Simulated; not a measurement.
`F/C=C(\[SiH3])S`, relaxed with RKS PBE-D4/def2-SVP from a rough embedded geometry. The force threshold is 0.03 eV/Å; the program also tests the step.

The species carries charge 0 and has multiplicity 1.

Start:

```xyz
10

F    -1.449    0.996   -1.322
C    -0.679   -0.106   -1.253
C     0.070   -0.332   -0.187
Si    0.230    0.793    1.282
S     1.137   -1.731   -0.094
H    -0.756   -0.736   -2.149
H     1.532    0.818    1.901
H    -0.793    0.351    2.294
H    -0.149    2.220    0.838
H     0.856   -2.272   -1.311
```

**Question.** How much energy does the relaxation release, and in how many steps? (An estimate is asked.)

**Answer.** Computed: 0.17 eV, in 12 steps, 1 of them rejected.

**Question.** Which bonds change most? (Estimate.)

**Answer.** The program gave: Si4–H7 from 1.442 to 1.503 Å; Si4–H9 from 1.542 to 1.502 Å; C3–Si4 from 1.857 to 1.897 Å; C2–C3 from 1.322 to 1.349 Å.

**Question.** Give the relaxed structure. (An estimate is asked.)

**Answer.** The program gave:
```xyz
10

F    -1.698    0.809   -1.080
C    -0.779   -0.180   -1.180
C     0.161   -0.337   -0.226
Si    0.181    0.844    1.258
S     1.409   -1.592   -0.238
H    -0.915   -0.786   -2.092
H     1.352    0.469    2.122
H    -1.089    0.712    2.049
H     0.333    2.264    0.791
H     1.044   -2.205   -1.405
```
